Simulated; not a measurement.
Values are calculated unless marked as measured or tabulated.
Species: Og I. Configuration: [Rn] 5f14 6d10 7s2 7p6 (a chosen configuration; the ground configuration is not known).

Code: a radial shooting solver on a logarithmic mesh with Libxc functionals. Model: scalar-relativistic Kohn-Sham, PBEsol, spin-polarised, spherical densities, point nucleus.

Energy parts (eV):
total: -1482490.67
kinetic: 2153786.70
electron-nucleus: -4128776.07
Hartree: 512890.61
exchange-correlation: -20391.90

Orbitals (lengths in bohr, moments of r in powers of bohr; <r^-3> diverges for s and p1/2; r(max) is where P^2 peaks; r(90%) holds 90 % of the orbital's charge):
| orbital | occ. | eigenvalue (eV) | r(90%) | <r^-3> | <r^2> | r(max) |
|---|---|---|---|---|---|---|
| 1s | 2 | -225988.9 | 0.0168 | - | 0.0001118 | 0.004351 |
| 2s | 2 | -47404.04 | 0.0583 | - | 0.001620 | 0.03020 |
| 2p | 6 | -33516.02 | 0.0640 | 151600 | 0.001859 | 0.02961 |
| 3s | 2 | -12865.08 | 0.143 | - | 0.01076 | 0.08899 |
| 3p | 6 | -9201.091 | 0.164 | 40900 | 0.01391 | 0.1007 |
| 3d | 10 | -7335.636 | 0.157 | 3265 | 0.01203 | 0.08396 |
| 4s | 2 | -3789.264 | 0.295 | - | 0.04813 | 0.1983 |
| 4p | 6 | -2612.274 | 0.344 | 12160 | 0.06470 | 0.2292 |
| 4d | 10 | -1904.764 | 0.363 | 921.6 | 0.07006 | 0.2325 |
| 4f | 14 | -1278.071 | 0.353 | 216.2 | 0.06245 | 0.1949 |
| 5s | 2 | -1050.546 | 0.567 | - | 0.1821 | 0.3929 |
| 5p | 6 | -654.4122 | 0.675 | 3627 | 0.2565 | 0.4620 |
| 5d | 10 | -391.0070 | 0.768 | 247.6 | 0.3242 | 0.5065 |
| 6s | 2 | -226.5747 | 1.11 | - | 0.7033 | 0.7603 |
| 5f | 14 | -154.4372 | 0.909 | 45.63 | 0.4308 | 0.5458 |
| 6p | 6 | -111.7689 | 1.41 | 842.4 | 1.116 | 0.9352 |
| 6d | 10 | -35.9606 | 1.89 | 41.28 | 1.915 | 1.148 |
| 7s | 2 | -28.6740 | 2.52 | - | 3.504 | 1.598 |
| 7p | 6 | -7.1266 | 3.98 | 93.98 | 8.275 | 2.266 |

The highest occupied level is 7p at -7.127 eV. Summed over all electrons, <r^2> = 97.39 bohr^2, which gives a Langevin (diamagnetic) susceptibility term of -77.1 x 10^-6 cm^3/mol.

The run behind this needed 0.4 s (wall time) on one thread (processor not recorded).
